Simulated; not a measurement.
`CB(Cl)O[SiH3]` + H₂O → `OB(Cl)O[SiH3]` + CH₄ at 400 K and 1 bar (formal hydrolysis of a B–C bond).

Computed with an electronic-structure code on PBE0-D4/def2-TZVP structures; ΔE is electronic, products minus reactants. CCSD(T)/CBS is the MP2 limit (def2-TZVPP, def2-QZVPP) plus CCSD(T) − MP2 in def2-TZVPP, frozen cores. This one scheme is used for every species. One conformer a species, not always the lowest.

| species | CCSD(T)/CBS energy (Eh) | H − E (kJ/mol) | S (J/(mol·K)) |
| --- | --- | --- | --- |
| `CB(Cl)O[SiH3]` | -890.63314 | 224.9 | 401.5 |
| H₂O | -76.37941 | 69.8 | 198.6 |
| `OB(Cl)O[SiH3]` | -926.59502 | 165.2 | 383.6 |
| CH₄ | -40.46206 | 131.3 | 197.2 |

H − E and S are ideal-gas, rigid-rotor, harmonic terms from PBE0-D4/def2-TZVP, for one conformer and one mirror image of each species. 1 Eh = 2625.50 kJ/mol, R = 8.31446 J/(mol·K).

Task: By hand: ΔE, ΔH, ΔS and ΔG.

Result: ΔE = (-926.59502) + (-40.46206) − (-890.63314) − (-76.37941) = -0.04453 Eh = -116.9 kJ/mol. Δ(H − E) = 165.2 + 131.3 − 224.9 − 69.8 = 1.8, so ΔH = -115.1 kJ/mol. ΔS = 383.6 + 197.2 − 401.5 − 198.6 = -19.3 J/(mol·K). ΔG = -115.1 − 400 × (-19.3)/1000 = -107.4 kJ/mol.

Task: By hand: the equilibrium constant, and the temperature at which ΔG would vanish if ΔH and ΔS stayed fixed.

Result: log₁₀ K = −ΔG/(RT ln 10) = 14.0. ΔG = 0 at ΔH/ΔS = 5964 K, far beyond where these terms or the molecules hold.

ΔH outweighs TΔS. A doubt of 5 kJ/mol in ΔE shifts log₁₀ K by 0.7 here. Other conformers and mirror images would add mixing entropy, several J/(mol·K) or more a flexible species. These are equilibria of isolated gas molecules and say nothing of rates. Largest T1 diagnostic: 0.012 (customary marks: 0.02 for closed shells, 0.045 for open ones).

Wall times of runs on species here (3 to 11 atoms): PBE0-D4/def2-TZVPP single point (4 runs), 0.2 to 3.8 s each on 2 to 4 threads; PBE0-D4/def2-TZVP relaxation (4 runs), 0.8 to 55 s each on 2 to 4 threads; MP2/def2-QZVPP single point (2 runs), 11 to 31 s each on 4 threads; PBE0-D4/def2-TZVP vibrational analysis (4 runs), 0.8 s to 2.5 min each on 2 to 4 threads. The processor was Intel Xeon Platinum 8375C (where recorded). Some hosts were shared, so the times are rough. The program was a development build.
